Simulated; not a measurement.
**Nudged elastic band run: C$_{2}$H$_{11}$FOSi**

Input:

```yaml
crystal:
  periodic: [false, false, false]
  atoms:
    - { symbol: Si, position_ang: [-0.752454, -0.02885, -1.072839] }
    - { symbol: C, position_ang: [1.046258, -0.278411, -1.533178] }
    - { symbol: H, position_ang: [-1.662392, -0.214216, -2.246613] }
    - { symbol: H, position_ang: [-0.946765, 1.409218, -0.646993] }
    - { symbol: C, position_ang: [-1.226337, -1.147098, 0.357172] }
    - { symbol: H, position_ang: [-0.36717, 1.669081, 2.185967] }
    - { symbol: O, position_ang: [0.436276, 1.805316, 1.663733] }
    - { symbol: H, position_ang: [1.307543, 0.457789, 1.720043] }
    - { symbol: F, position_ang: [1.719376, -0.404533, 1.707916] }
    - { symbol: H, position_ang: [1.19751, -1.279325, -1.96795] }
    - { symbol: H, position_ang: [1.405273, 0.465487, -2.260573] }
    - { symbol: H, position_ang: [1.656337, -0.22172, -0.617315] }
    - { symbol: H, position_ang: [-1.217176, -2.201708, 0.037529] }
    - { symbol: H, position_ang: [-0.469113, -1.03967, 1.150911] }
    - { symbol: H, position_ang: [-2.226323, -0.926484, 0.762368] }
    - { symbol: H, position_ang: [0.099357, 1.935223, 0.759922] }
basis:
  gaussian: { orbitals: def2-SVP }
hamiltonian:
  xc: r2scan
  dispersion: d4
neb:
  order_check: false
  images: 7
  f_tol: 0.05
  max_iterations: 60
  final_atoms:
    - { symbol: Si, position_ang: [-1.46736415, 0.11567466, -0.21854431] }
    - { symbol: C, position_ang: [2.46226143, 0.36631819, -1.29490326] }
    - { symbol: H, position_ang: [-0.89861319, -0.80827441, -1.24336847] }
    - { symbol: H, position_ang: [-2.42090969, 1.04568152, -0.89598665] }
    - { symbol: C, position_ang: [-2.23188654, -0.79942446, 1.20212701] }
    - { symbol: H, position_ang: [0.66516456, -0.07678612, 1.2768035] }
    - { symbol: O, position_ang: [-0.2141053, 1.04069215, 0.47225069] }
    - { symbol: H, position_ang: [2.13076017, -0.20308963, -0.41687239] }
    - { symbol: F, position_ang: [1.02568925, -0.9164451, 1.54543793] }
    - { symbol: H, position_ang: [1.69089909, 0.33381677, -2.07873185] }
    - { symbol: H, position_ang: [2.66847758, 1.41088207, -1.01483324] }
    - { symbol: H, position_ang: [3.38684868, -0.07724615, -1.6893238] }
    - { symbol: H, position_ang: [-1.44458629, -1.37989411, 1.70876063] }
    - { symbol: H, position_ang: [-2.67625206, -0.10263895, 1.92977276] }
    - { symbol: H, position_ang: [-3.01663502, -1.49132673, 0.85866074] }
    - { symbol: H, position_ang: [0.34045149, 1.54215929, -0.14114931] }
  initial_path:
    images:
      - { positions_ang: [[-0.752454, -0.02885, -1.072839], [1.046258, -0.278411, -1.533178], [-1.662392, -0.214216, -2.246613], [-0.946765, 1.409218, -0.646993], [-1.226337, -1.147098, 0.357172], [-0.36717, 1.669081, 2.185967], [0.436276, 1.805316, 1.663733], [1.307543, 0.457789, 1.720043], [1.719376, -0.404533, 1.707916], [1.19751, -1.279325, -1.96795], [1.405273, 0.465487, -2.260573], [1.656337, -0.22172, -0.617315], [-1.217176, -2.201708, 0.037529], [-0.469113, -1.03967, 1.150911], [-2.226323, -0.926484, 0.762368], [0.099357, 1.935223, 0.759922]] }
      - { positions_ang: [[-0.74015688, 0.05026871, -0.96070109], [1.12827068, -0.23436662, -1.43398131], [-1.50181938, -0.28235999, -2.15132555], [-1.05453477, 1.44314661, -0.72528764], [-1.29057793, -1.07377233, 0.43855406], [-0.06932636, 1.4036441, 2.00121593], [0.3584328, 1.72455279, 1.46017764], [1.30019007, 0.24309429, 1.34559201], [1.64825715, -0.41087242, 1.63564257], [1.24625534, -1.21745084, -1.89973085], [1.36252346, 0.52519063, -2.15819462], [1.84071332, -0.1389312, -0.6596645], [-1.12180334, -2.07105131, 0.26810092], [-0.79065108, -0.86304553, 1.26187644], [-2.26722282, -1.01610402, 0.6407574], [-0.04835027, 1.91815613, 0.93706858]] }
      - { positions_ang: [[-0.72785976, 0.12938741, -0.84856318], [1.21028337, -0.19032224, -1.33478462], [-1.34124676, -0.35050399, -2.0560381], [-1.16230455, 1.47707522, -0.80358228], [-1.35481887, -1.00044665, 0.51993611], [0.22851728, 1.13820721, 1.81646486], [0.2805896, 1.64378959, 1.25662229], [1.29283714, 0.02839959, 0.97114102], [1.57713831, -0.41721184, 1.56336915], [1.29500069, -1.15557668, -1.83151171], [1.31977392, 0.58489425, -2.05581623], [2.02508965, -0.0561424, -0.70201399], [-1.02643068, -1.94039463, 0.49867285], [-1.11218915, -0.68642106, 1.37284188], [-2.30812263, -1.10572404, 0.51914681], [-0.19605754, 1.90108927, 1.11421517]] }
      - { positions_ang: [[-0.71556264, 0.20850612, -0.73642528], [1.29229605, -0.14627787, -1.23558793], [-1.18067415, -0.41864798, -1.96075065], [-1.27007432, 1.51100382, -0.88187692], [-1.4190598, -0.92712098, 0.60131817], [0.52636092, 0.87277031, 1.63171379], [0.2027464, 1.56302638, 1.05306693], [1.2854842, -0.18629512, 0.59669003], [1.50601946, -0.42355126, 1.49109572], [1.34374603, -1.09370252, -1.76329256], [1.27702439, 0.64459788, -1.95343785], [2.20946597, 0.02664639, -0.74436349], [-0.93105803, -1.80973794, 0.72924477], [-1.43372723, -0.50979659, 1.48380731], [-2.34902245, -1.19534406, 0.39753621], [-0.34376482, 1.8840224, 1.29136175]] }
      - { positions_ang: [[-0.70326552, 0.28762483, -0.62428737], [1.37430874, -0.10223349, -1.13639124], [-1.02010153, -0.48679198, -1.8654632], [-1.3778441, 1.54493243, -0.96017156], [-1.48330074, -0.8537953, 0.68270022], [0.82420456, 0.60733341, 1.44696271], [0.12490321, 1.48226317, 0.84951157], [1.27813127, -0.40098982, 0.22223904], [1.43490062, -0.42989067, 1.4188223], [1.39249138, -1.03182836, -1.69507341], [1.23427485, 0.70430151, -1.85105946], [2.39384229, 0.10943519, -0.78671299], [-0.83568537, -1.67908125, 0.95981669], [-1.75526531, -0.33317212, 1.59477275], [-2.38992226, -1.28496407, 0.27592562], [-0.49147209, 1.86695553, 1.46850834]] }
      - { positions_ang: [[-0.89429018, 0.24463729, -0.5228516], [1.64629691, 0.01490443, -1.17601925], [-0.98972944, -0.56716259, -1.70993952], [-1.63861049, 1.4201197, -0.94412534], [-1.67044719, -0.84020259, 0.81255692], [0.78444456, 0.43630353, 1.40442291], [0.04015108, 1.37187042, 0.75519635], [1.4912885, -0.35151477, 0.06246118], [1.33259778, -0.55152928, 1.4504762], [1.4670933, -0.69041708, -1.79098802], [1.59282553, 0.88094665, -1.64200291], [2.64209389, 0.06276486, -1.01236569], [-0.9879106, -1.60428447, 1.14705268], [-1.985512, -0.27553883, 1.67852276], [-2.54660045, -1.33655474, 0.4216094], [-0.28349119, 1.78575647, 1.06609393]] }
      - { positions_ang: [[-1.08531484, 0.20164974, -0.42141584], [1.91828508, 0.13204235, -1.21564725], [-0.95935736, -0.64753319, -1.55441584], [-1.89937689, 1.29530698, -0.92807911], [-1.85759364, -0.82660988, 0.94241362], [0.74468456, 0.26527365, 1.36188311], [-0.04460105, 1.26147766, 0.66088113], [1.70444572, -0.30203973, -0.09731667], [1.23029494, -0.67316789, 1.48213011], [1.54169523, -0.3490058, -1.88690263], [1.95137621, 1.05759179, -1.43294635], [2.89034549, 0.01609452, -1.23801839], [-1.14013583, -1.52948768, 1.33428866], [-2.21575869, -0.21790554, 1.76227276], [-2.70327864, -1.3881454, 0.56729318], [-0.0755103, 1.70455741, 0.66367951]] }
      - { positions_ang: [[-1.27633949, 0.1586622, -0.31998008], [2.19027325, 0.24918027, -1.25527525], [-0.92898528, -0.7279038, -1.39889215], [-2.16014329, 1.17049425, -0.91203288], [-2.04474009, -0.81301717, 1.07227031], [0.70492456, 0.09424376, 1.31934331], [-0.12935318, 1.1510849, 0.56656591], [1.91760294, -0.25256468, -0.25709453], [1.1279921, -0.79480649, 1.51378402], [1.61629716, -0.00759451, -1.98281724], [2.30992689, 1.23423693, -1.2238898], [3.13859708, -0.03057582, -1.4636711], [-1.29236106, -1.4546909, 1.52152465], [-2.44600537, -0.16027225, 1.84602276], [-2.85995683, -1.43973607, 0.71297696], [0.1324706, 1.62335835, 0.2612651]] }
      - { positions_ang: [[-1.46736415, 0.11567466, -0.21854431], [2.46226143, 0.36631819, -1.29490326], [-0.89861319, -0.80827441, -1.24336847], [-2.42090969, 1.04568152, -0.89598665], [-2.23188654, -0.79942446, 1.20212701], [0.66516456, -0.07678612, 1.2768035], [-0.2141053, 1.04069215, 0.47225069], [2.13076017, -0.20308963, -0.41687239], [1.02568925, -0.9164451, 1.54543793], [1.69089909, 0.33381677, -2.07873185], [2.66847758, 1.41088207, -1.01483324], [3.38684868, -0.07724615, -1.6893238], [-1.44458629, -1.37989411, 1.70876063], [-2.67625206, -0.10263895, 1.92977276], [-3.01663502, -1.49132673, 0.85866074], [0.34045149, 1.54215929, -0.14114931]] }
```

Command:

```bash
$ dft run input.yaml --threads 4 --pin off --max-ram 5120MiB --backend cpu --events-out ev --progress --plain --runs-dir out
```

Output, in part (warnings, iteration lines, the closing report on the highest movable image, with atoms numbered from 0):

```
NEB end point (image 0): max|allowed force component| = 1.535e-2 eV/Å (the criterion of neb.relax_end_points is 1.000e-2)
NEB end point (image 8): max|allowed force component| = 2.471e-2 eV/Å (the criterion of neb.relax_end_points is 1.000e-2)
NEB iter   1: max|band force component| = 2.617e2 eV/Å  barrier→ = 36.4950 eV  barrier← = 37.3159 eV  Δτ_max = 0.2000 Å  (250 SCF iters)
NEB iter   2: max|band force component| = 3.351e1 eV/Å  barrier→ = 3.4664 eV  barrier← = 4.2873 eV  Δτ_max = 0.2000 Å  (232 SCF iters)
NEB iter   3: max|band force component| = 2.390e1 eV/Å  barrier→ = 1.9802 eV  barrier← = 2.8011 eV  Δτ_max = 0.2000 Å  (204 SCF iters)
NEB iter   4: max|band force component| = 1.002e1 eV/Å  barrier→ = 1.8849 eV  barrier← = 2.7058 eV  Δτ_max = 0.2000 Å  (213 SCF iters)
NEB iter   5: max|band force component| = 5.656e0 eV/Å  barrier→ = 1.8849 eV  barrier← = 2.7058 eV  Δτ_max = 0.2000 Å  (205 SCF iters)
NEB iter   6: max|band force component| = 4.457e0 eV/Å  barrier→ = 1.9058 eV  barrier← = 2.7267 eV  Δτ_max = 0.2000 Å  (212 SCF iters)
NEB iter   7: max|band force component| = 9.271e0 eV/Å  barrier→ = 1.8864 eV  barrier← = 2.7072 eV  Δτ_max = 0.1031 Å  (208 SCF iters)
NEB iter   8: max|band force component| = 1.412e0 eV/Å  barrier→ = 1.8419 eV  barrier← = 2.6628 eV  Δτ_max = 0.1921 Å  (202 SCF iters)
NEB iter   9: max|band force component| = 6.275e-1 eV/Å  barrier→ = 1.8228 eV  barrier← = 2.6436 eV  Δτ_max = 0.2000 Å  (208 SCF iters)
NEB iter  10: max|band force component| = 2.138e0 eV/Å  barrier→ = 1.8140 eV  barrier← = 2.6348 eV  Δτ_max = 0.1004 Å  (209 SCF iters)
NEB iter  11: max|band force component| = 2.873e-1 eV/Å  barrier→ = 1.8094 eV  barrier← = 2.6303 eV  CI = image 4  Δτ_max = 0.1647 Å  (206 SCF iters)
NEB iter  12: max|band force component| = 2.433e-1 eV/Å  barrier→ = 1.8313 eV  barrier← = 2.6522 eV  CI = image 4  Δτ_max = 0.0819 Å  (203 SCF iters)
NEB iter  13: max|band force component| = 4.002e-1 eV/Å  barrier→ = 1.8253 eV  barrier← = 2.6462 eV  CI = image 4  Δτ_max = 0.0405 Å  (201 SCF iters)
NEB iter  14: max|band force component| = 2.792e-1 eV/Å  barrier→ = 1.8204 eV  barrier← = 2.6413 eV  CI = image 4  Δτ_max = 0.0408 Å  (209 SCF iters)
NEB iter  15: max|band force component| = 1.044e-1 eV/Å  barrier→ = 1.8200 eV  barrier← = 2.6409 eV  CI = image 4  Δτ_max = 0.0812 Å  (206 SCF iters)
NEB iter  16: max|band force component| = 5.981e-2 eV/Å  barrier→ = 1.8197 eV  barrier← = 2.6405 eV  CI = image 4  Δτ_max = 0.0640 Å  (201 SCF iters)
NEB iter  17: max|band force component| = 3.587e-2 eV/Å  barrier→ = 1.8194 eV  barrier← = 2.6403 eV  CI = image 4  Δτ_max = 0.0000 Å  (408 SCF iters)
Total energy: -14881.82489867 eV, -546.8969777628 hartree
Atom 0 at    -0.651350     0.183978    -0.567368 Å, force    -0.026187    -0.010522     0.015481 eV/Å
Atom 1 at     1.421923     0.001572    -1.148403 Å, force     0.022417     0.006556     0.006204 eV/Å
Atom 2 at    -0.841436    -0.738833    -1.750730 Å, force     0.008581    -0.002550    -0.000956 eV/Å
Atom 3 at    -1.261933     1.450776    -1.073189 Å, force     0.000838     0.005078     0.002146 eV/Å
Atom 4 at    -1.609371    -0.738178     0.767609 Å, force     0.008015     0.007775    -0.002563 eV/Å
Atom 5 at     0.821274     0.485951     1.313150 Å, force    -0.003833     0.011822    -0.000213 eV/Å
Atom 6 at     0.257639     1.293207     0.857224 Å, force     0.002270     0.004085    -0.004951 eV/Å
Atom 7 at     1.271978    -0.474229     0.034489 Å, force    -0.000413     0.001666    -0.005250 eV/Å
Atom 8 at     1.399321    -0.685840     1.313734 Å, force    -0.001484    -0.014570    -0.007832 eV/Å
Atom 9 at     1.574353    -0.835446    -1.839291 Å, force    -0.000265    -0.002007     0.000680 eV/Å
Atom 10 at     1.016493     0.851113    -1.732225 Å, force    -0.000707    -0.003352    -0.003964 eV/Å
Atom 11 at     2.384573     0.413310    -0.793808 Å, force    -0.003899    -0.001313    -0.001703 eV/Å
Atom 12 at    -0.918090    -1.412126     1.297898 Å, force    -0.001245    -0.000696     0.000037 eV/Å
Atom 13 at    -2.061120    -0.071136     1.519752 Å, force    -0.000607    -0.000569     0.001614 eV/Å
Atom 14 at    -2.407012    -1.344362     0.311267 Å, force    -0.001274     0.000078    -0.000939 eV/Å
Atom 15 at    -0.397042     1.620343     1.489991 Å, force    -0.002208    -0.001481     0.002210 eV/Å
Dipole moment:    -0.164679     0.334992    -0.027784 e Å
```

The forces met the threshold. Neighbouring images differ by up to 2.0 eV, so the band resolves the path poorly. A vibrational analysis at the climbing image gives one clearly imaginary mode, 946i cm⁻¹: a first-order saddle point. The orbitals stay closed-shell, which can raise the energy where a bond breaks towards radicals; this wasn't checked here.

Final band (atoms are numbered from 1 in the order of the input):

```tsv
image	path coordinate (Å)	energy (kJ/mol)	Si1–C2 (Å)	H6–O7 (Å)	H8–F9 (Å)
0	0.00	0.0	1.87	0.97	0.96
1	1.63	11.9	1.88	0.97	0.95
2	3.26	24.6	1.88	0.97	0.94
3	4.89	46.4	1.90	0.97	0.94
4	6.52	175.5	2.16	1.08	1.30
5	7.98	-14.1	3.04	1.56	2.04
6	9.44	-70.0	3.64	1.62	2.28
7	10.91	-78.1	4.04	1.63	2.35
8	12.37	-79.2	4.08	1.63	2.36
```

Time of the run: 8.7 min on 4 threads of Arm Neoverse N1, on a shared host, peak memory 0.21 GiB.
